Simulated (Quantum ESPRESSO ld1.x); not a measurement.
All-electron atom: Np II in [Hg] 5f4 6p5.5 6d1 7s1 7p0.5 (fractional occupations, a model configuration). All-electron calculation, Dirac Kohn-Sham, PW91, spin-unpolarised, spherical densities, point nucleus; open shells fill j = l - 1/2 first. Program: ld1.x of Quantum ESPRESSO 7.5.

Unscreened Slater integrals over Kohn-Sham orbitals (cm^-1). Large and small components are both included. Empty in this configuration: 6f5/2, 6f7/2, 7d3/2, 7d5/2, 7p3/2.

F0(6f7/2,6f7/2): 21712
F2(6f7/2,6f7/2): 11672
F4(6f7/2,6f7/2): 7702.5
F6(6f7/2,6f7/2): 5667.6
F0(6f7/2,6f5/2): 21788
F2(6f7/2,6f5/2): 11708
F4(6f7/2,6f5/2): 7723.3
G2(6f7/2,6f5/2): 11708
G4(6f7/2,6f5/2): 7723.0
G6(6f7/2,6f5/2): 5681.8
F0(6f7/2,7d5/2): 23082
F2(6f7/2,7d5/2): 12392
F4(6f7/2,7d5/2): 8288.7
G1(6f7/2,7d5/2): 14945
G3(6f7/2,7d5/2): 9660.3
G5(6f7/2,7d5/2): 6961.9
F0(6f7/2,7d3/2): 23330
F2(6f7/2,7d3/2): 12512
G3(6f7/2,7d3/2): 9761.2
G5(6f7/2,7d3/2): 7017.7
F0(6f7/2,7p3/2): 26375
F2(6f7/2,7p3/2): 11039
G2(6f7/2,7p3/2): 8352.3
G4(6f7/2,7p3/2): 5591.3
F0(6f5/2,6f5/2): 21865
F2(6f5/2,6f5/2): 11746
F4(6f5/2,6f5/2): 7745.5
F0(6f5/2,7d5/2): 23172
F2(6f5/2,7d5/2): 12442
F4(6f5/2,7d5/2): 8319.5
G1(6f5/2,7d5/2): 14967
G3(6f5/2,7d5/2): 9690.0
G5(6f5/2,7d5/2): 6985.3
F0(6f5/2,7d3/2): 23424
F2(6f5/2,7d3/2): 12569
G1(6f5/2,7d3/2): 15235
G3(6f5/2,7d3/2): 9800.8
F0(6f5/2,7p3/2): 26536
F2(6f5/2,7p3/2): 11191
G2(6f5/2,7p3/2): 8542.9
G4(6f5/2,7p3/2): 5717.2
F0(7d5/2,7d5/2): 24803
F2(7d5/2,7d5/2): 13586
F4(7d5/2,7d5/2): 9333.1
F0(7d5/2,7d3/2): 25100
F2(7d5/2,7d3/2): 13755
G2(7d5/2,7d3/2): 13726
G4(7d5/2,7d3/2): 9426.6
F0(7d5/2,7p3/2): 28957
F2(7d5/2,7p3/2): 12290
G1(7d5/2,7p3/2): 9395.3
G3(7d5/2,7p3/2): 6351.4
F0(7d3/2,7d3/2): 25415
F2(7d3/2,7d3/2): 13961
F0(7d3/2,7p3/2): 29520
F2(7d3/2,7p3/2): 12901
G1(7d3/2,7p3/2): 10809
G3(7d3/2,7p3/2): 7156.7
F0(7p3/2,7p3/2): 39509
F2(7p3/2,7p3/2): 21697

Timing: the calculation behind this took 0.92 s on one thread (processor not recorded).
